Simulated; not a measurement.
The numbers below are computed, except where a source is named.
Removal energies from the meitnerium ion Mt9+, [Rn] 5f14, by Delta-SCF beside the eigenvalue of the level emptied. Level of theory: scalar-relativistic Kohn-Sham, BLYP, spin-polarised, spherical densities, finite nucleus; Fermi nuclear charge, rms radius of each element as measured or else 0.836 A^(1/3) + 0.57 fm (a radial shooting solver on a logarithmic mesh with Libxc functionals). Open shells are filled with parallel spins first.

removed from          final configuration  Delta-SCF (eV)  -eigenvalue (eV)
6p                          [Hg] 5f14 6p5          178.79            169.95
5f                              [Rn] 5f13          186.82            174.37
6s            [Xe] 4f14 5d10 5f14 6s1 6p6          245.32            235.05
5d             [Xe] 4f14 5d9 5f14 6s2 6p6          369.88            356.45

Cost: 5 timed runs behind this took 0.68 to 0.7 s of wall time each (median 0.69 s), on one thread (processor not recorded).
